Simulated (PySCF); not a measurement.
**Broadened absorption spectrum of C3H9FSSi2**

C3H9FSSi2.
SMILES: `F[C@]1(C[SiH3])[SiH2]CS1`

Method: TDDFT B3LYP/def2-SVPD, vertical, gas phase, core orbitals frozen in the response in PySCF 2.14.0, density-fitted response routines. Isolated species at its GFN2-xTB geometry (one conformer only). Torsions of this conformer, `[F:1][C@:2]1([CH2:3][SiH3:4])[SiH2:5][CH2:6][S:7]1`: F1–C2–C3–Si4 -55°.

Each state is given a Gaussian of 0.3 eV full width at half maximum, with ε(max) = 2.175×10⁸ f / Δν̃ (Δν̃ the width in cm⁻¹). The width is an assumption, not a result. The curve ends short of the highest state used, and states not computed would add to its high-energy end.

```tsv
λ (nm)	ε (L mol⁻¹ cm⁻¹)
206.3	934
208.3	864
210.3	967
212.3	1164
214.3	1319
216.2	1321
218.2	1161
220.2	922
222.2	714
224.2	595
226.1	553
228.1	534
230.1	495
232.1	418
234.1	316
236.0	218
238.0	132
240.0	72
242.0	35
244.0	16
245.9	7
247.9	3
249.9	1
251.9	0
253.9	0
255.8	0
257.8	0
259.8	1
261.8	1
263.8	3
265.7	5
267.7	9
269.7	15
271.7	23
273.7	32
275.6	42
277.6	51
279.6	58
281.6	62
283.6	63
285.5	60
287.5	54
289.5	46
291.5	37
293.5	29
295.4	22
297.4	15
299.4	10
301.4	7
303.4	4
305.3	3
307.3	1
309.3	1
311.3	0
313.3	0
315.2	0
```

(1) Where are the band maxima, and which computed states make them?

(2) On this curve, what absorbance would a 10⁻³ mol/L sample give at 266 nm over a 1 cm path?

(3) Coming from long wavelengths, where does ε first pass 100 L mol⁻¹ cm⁻¹?

## Answers

(1) 283 nm (4.38 eV), ε about 63, made up of S1 (100%); 215 nm (5.76 eV), ε about 1300, made up of S3 (97%) (ε in L mol⁻¹ cm⁻¹; maxima over ε = 5, shares over 10%). At its high-energy end, 6.01 eV, the curve is still rising (ε about 930, from S3, S4 and S5). The states used: S1 4.38 eV (f 0.0007); S2 5.41 eV (f 0.0054); S3 5.75 eV (f 0.014); S4 6.08 eV (f 0.0075); S5 6.29 eV (f 0.013); S6 6.33 eV (f 0.019); S7 6.50 eV (f 0.0086); S8 6.61 eV (f 0.025).

(2) 266 nm is 4.661 eV, where ε is about 5.8 L mol⁻¹ cm⁻¹, so A = ε c l ≈ 0.0058 (Beer–Lambert, with the gas-phase spectrum and the assumed width).

(3) At about 239 nm (5.19 eV), 0.81 eV above S1.

The run took 56 s on an Intel Xeon with one thread, on a shared host, and the process peaked at 0.88 GiB of memory.
